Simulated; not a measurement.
Reactions of C3H5FTe, SMILES `C[Te]C=CF`.

Program: an electronic-structure code. Geometries: PBE0-D4/def2-TZVP. ΔE: electronic, gas phase. CCSD(T)/CBS adds triple-zeta CCSD(T) − MP2 to the extrapolated MP2 energy (def2 sets, frozen cores). This one scheme is used for every species. Double bonds are as drawn, so ΔE can hold a change between cis and trans. Functionals use def2-TZVPP. Elements past krypton have def2 core potentials. For Br, Te outer-core shells are correlated without core-valence functions, which leaves a few kJ/mol of doubt a bond. Scalar relativity is left out up to krypton. One conformer a species, not always the lowest.

```csv
reaction,CCSD(T)/CBS(def2) (kJ/mol)
`C[Te]/C=C/F` + silanol → `C[Te][SiH2]O` + `C=CF`,-87
`C[Te]/C=C/F` + `CO[SiH](O)F` → `C[Te][SiH](O)F` + `CO/C=C/F`,112
`C[Te]/C=C/F` + `BC` → `CB[Te]C` + `C=CF`,?
`C[Te]/C=C/F` + `FBBr` → `C[Te]BF` + `F/C=C/Br`,?
`C[Te]/C=C/F` + `[CH3][AlH][SiH3]` → `C[Te][AlH][SiH3]` + `C/C=C\F`,-126
`C[Te]/C=C/F` + `C[O][Zn][CH3]` → `[CH3][Zn][Te]C` + `CO/C=C/F`,-33
`C[Te]/C=C/F` + BH₃ → `B[Te]C` + `C=CF`,-119
`C[Te]/C=C/F` + `CC/C(F)=C\F` → `CC[Te]C` + `F/C=C/C(F)=C\F`,?
`C[Te]/C=C/F` + `[SiH3][SiH2]S` → `C[Te][SiH2][SiH3]` + `F/C=C\S`,5
```

Fill in the missing values. (Estimate.)

Computed: `C[Te]/C=C/F` + `BC` → `CB[Te]C` + `C=CF`: -112.4 kJ/mol; `C[Te]/C=C/F` + `FBBr` → `C[Te]BF` + `F/C=C/Br`: +68.2 kJ/mol; `C[Te]/C=C/F` + `CC/C(F)=C\F` → `CC[Te]C` + `F/C=C/C(F)=C\F`: -3.1 kJ/mol.

Largest T1 diagnostic: 0.015, for `C[O][Zn][CH3]`.

Wall times of runs on species here (4 to 12 atoms): PBE0-D4/def2-TZVPP single point (25 runs), 0.45 to 9 s each on 2 to 4 threads; PBE0-D4/def2-TZVP vibrational analysis (17 runs), 3.5 s to 2.9 min each on 2 to 4 threads, plus one NVIDIA H100 GPU for one of the runs. They ran on various AMD EPYC, Arm Neoverse and Intel Xeon processors (where recorded). Some hosts and some GPUs were shared, and the program was a development build.
